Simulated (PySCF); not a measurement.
**Unknowns**

No solvent model, single conformer, non-relativistic, one averaged value for each set of equivalent atoms. NMR shieldings at PBE0/pcSseg-1/GIAO; geometry: GFN2-xTB; PySCF.

Referencing at the same level of theory: ¹H, ¹³C against TMS. Where no couplings were computed, multiplicities follow the n + 1 count of equivalent neighbours, and m marks all less simple cases (inequivalent or close neighbours, rings, F or P nearby). Shifts are as computed. Against solution values, carbons near 30 ppm lie about +3 ppm off and those near 130 ppm about +5 ppm. Of 1211 compounds with measured shifts, 218 miss one by over three times the rms of a fit or turn the order of signals round; such compounds aren't used in these exercises.

Question: C8H9NO. ¹H NMR (600 MHz, computed): δ 6.46 (m, 1H), 3.50 (s, 3H), 2.95 (m, 1H), 2.92 (m, 1H), 2.33 (m, 1H), 1.43 (m, 1H), -0.01 (m, 1H). ¹³C{¹H} NMR (computed): δ 154.8 (CH), 127.1 (C), 120.6 (C), 71.7 (C), 58.8 (CH3), 44.9 (CH2), 38.0 (CH), 24.3 (CH2). What is it?

Answer: SMILES CO[C@@]12CC=C(C#N)[C@@H]1C2. Rings plus π bonds: 5 (2 rings in the answer). 8 carbon signals for 8 carbons: no two carbons are equivalent. Carbon types of the structure: 3 × C, 2 × CH, 2 × CH2, 1 × CH3, which accounts for all hydrogens. δC 154.8: alkene CH; the olefinic region. δC 127.1: fully substituted alkene carbon; the olefinic region. δC 120.6: nitrile carbon; C≡N carbons fall here, among the sp2 signals but without a proton. δC 71.7, 38.0, 24.3: three-membered-ring carbon.

The shifts were computed for this structure.

Question: C5H12N2Si2. ¹H NMR (300 MHz, computed): δ 7.70 (m, 1H), 6.88 (m, 1H), 5.46 (sept, 1H), 4.53 (s, 3H), 0.59 (d, 6H). ¹³C{¹H} NMR (computed): δ 148.5 (C), 138.3 (CH), 121.6 (CH), -1.6 (CH3). What is it?

Answer: SMILES C[SiH](C)n1ccc([SiH3])n1. Rings plus π bonds: 3 (1 ring in the answer). 4 carbon signals for 5 carbons: some carbons are equivalent by symmetry or fast rotation. Carbon types of the structure: 1 × C, 2 × CH, 2 × CH3, leaving 4 H on heteroatoms. δC 148.5: substituted aromatic carbon next to a ring nitrogen. δC 138.3: aromatic CH next to a ring nitrogen. δC 121.6: aromatic CH. δH 0.59: hydrogen on a methyl carbon bonded to Si; an electropositive neighbour shields it, as in TMS itself.

The shifts were computed for this structure.

Time and hardware: of two timed runs behind this (PBE0/pcSseg-1 NMR shielding; inputs of 19 to 21 atoms), the shorter took 29 s of wall time and the longer 40 s, on one thread of Arm Neoverse V2 or Intel Xeon 6975P-C. The hosts were shared with other jobs.
